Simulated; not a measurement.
The numbers below are computed, except where a source is named.
Species: Hs. Configuration: [Rn] 5f14 6d6 7s2. Code: a radial shooting solver on a logarithmic mesh with Libxc functionals. Model: Dirac Kohn-Sham, PBEsol, spin-unpolarised, spherical densities, finite nucleus; open shells are shared between the two j in proportion to 2j + 1; Fermi nuclear charge, rms radius 5.97 fm (estimated from 0.836 A^(1/3) + 0.57 fm).

Normalised radial functions P(r) = r R(r) (large component), r in bohr:

```
   r/bohr * 6p3/2, o 6d3/2 (the largest magnitude, 0.977, reaches the edge; | marks zero, & curves that meet)
 0.001903                             &
   0.0026                             &
 0.003581                             o*
 0.004892                             o*
 0.006683                             o *
  0.00913                             o  *
  0.01247                             o   *
  0.01718                             |o   *
  0.02347                             | o   *
  0.03206                             |  o *
   0.0438                             | * o
  0.05983                          *  |    o
  0.08174                      *      |    o
   0.1126                       *     |o
   0.1538                         o   |  *
   0.2101                      o      |         *
    0.287                           o |    *
   0.3921                  *          |      o
   0.5357               *             |         o
   0.7377                             |o   *
    1.008                o            |                        *
    1.377        o                    |                          *
    1.881         o                   |                *
     2.57               o             |     *
    3.511                     o       |*
    4.835                          o  *
    6.605                            o*
    9.023                             &
```

6p3/2: eigenvalue -40.893 eV, 4 radial nodes at r = 0.0509, 0.142, 0.316, 0.686 bohr, <r> = 1.37 bohr, 90 % of the charge inside 1.96 bohr. 6d3/2: eigenvalue -6.450 eV, 3 radial nodes at r = 0.121, 0.313, 0.750 bohr, <r> = 1.98 bohr, 90 % of the charge inside 3.07 bohr.

Time and hardware: the run behind this needed 2.7 s of wall time on one thread (processor not recorded).
